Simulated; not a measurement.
`[GeH3][SiH]1CN1` + H₂ → `C1N[SiH2]1` + GeH₄  (hydrogenolysis of the Si–Ge bond)

Computed with an electronic-structure code on PBE0-D4/def2-TZVP structures; ΔE is electronic, products minus reactants. CCSD(T)/CBS is the MP2 limit (def2-TZVPP, def2-QZVPP) plus CCSD(T) − MP2 in def2-TZVPP, frozen cores. This one scheme is used for every species. DFT in def2-TZVPP. For Ge outer-core shells are correlated without core-valence functions, which leaves a few kJ/mol of doubt a bond. Scalar relativity is left out up to krypton.

`[GeH3][SiH]1CN1`:

```xyz
11

Ge    0.673   -0.706    1.796
Si    0.206   -0.397   -0.502
C    -1.179    0.620   -1.155
N     0.163    1.250   -1.051
H     0.221   -2.104    2.250
H    -0.080    0.354    2.612
H     2.180   -0.575    2.071
H     0.722   -1.444   -1.423
H    -1.936    1.074   -0.521
H    -1.543    0.378   -2.153
H     0.572    1.552   -1.924
```

H₂:

Cartesian coordinates in Å:
```
H 0.293 -0.096 0.210
H -0.293 0.096 -0.210
```

`C1N[SiH2]1`:

Cartesian coordinates in Å:
```
C 0.935 -0.077 0.091
N -0.071 -0.520 -0.921
Si -0.841 0.095 0.494
H 1.563 -0.878 0.471
H 1.491 0.835 -0.125
H -0.041 -0.044 -1.810
H -1.419 1.459 0.502
H -1.618 -0.869 1.299
```

GeH₄:

Cartesian coordinates in Å:
```
Ge 0.000 0.000 0.000
H 0.125 1.137 -1.022
H 1.322 -0.775 0.066
H -1.128 -0.948 -0.425
H -0.318 0.586 1.382
```

```tsv
level	ΔE (kcal/mol)
B2PLYP	-1.5
PBE	1.2
r2SCAN	0.7
MP2/def2-TZVPP	0.5
SCS-MP2/def2-TZVPP	-1.3
CCSD(T)/def2-TZVPP	-0.4
SCS-MP2/def2-QZVPP	-1.0
HF/CBS(def2)	-7.9
```

(1) What does CCSD(T)/CBS give? (An estimate is asked.)

Largest T1 diagnostic among the species: 0.013.

Results:

(1) The program gave: +0.5 kcal/mol. The listed levels differ from it by -2.0, 0.7, 0.2, 0.0, -1.8, -0.9, -1.5, -8.4 kcal/mol.

From PBE to PBE0 (25 % exact exchange), in def2-TZVPP and without D4, ΔE moves by −1.3 kcal/mol. In def2-TZVPP, CCSD(T) changes the Hartree–Fock value by +7.2 kcal/mol (the triples alone add +1.3 kcal/mol) and MP2 changes it by +8.1 kcal/mol.

CCSD(T)/CBS has its own doubt, a few kJ/mol and more with outer-core shells, so smaller differences from it don't rank the levels.

Wall times of runs on species here (2 to 11 atoms): PBE0-D4/def2-TZVPP single point (4 runs), 0.05 to 3.6 s each on 2 to 4 threads; PBE0-D4/def2-TZVP relaxation (4 runs), 0.15 to 56 s each on 2 to 4 threads; CCSD(T)/def2-TZVPP single point (4 runs), 0.1 s to 3 min each on 2 to 4 threads; CCSD(T)/def2-QZVPP single point (2 runs), 0.15 to 33 s each on 2 threads; PBE0-D4/def2-TZVP vibrational analysis (3 runs), 0.15 to 72 s each on 2 threads; MP2/def2-QZVPP single point (2 runs), 14 to 25 s each on 2 to 4 threads. The processor was Arm Neoverse V1 (where recorded). Some hosts were shared, so the times are rough. The program was a development build.
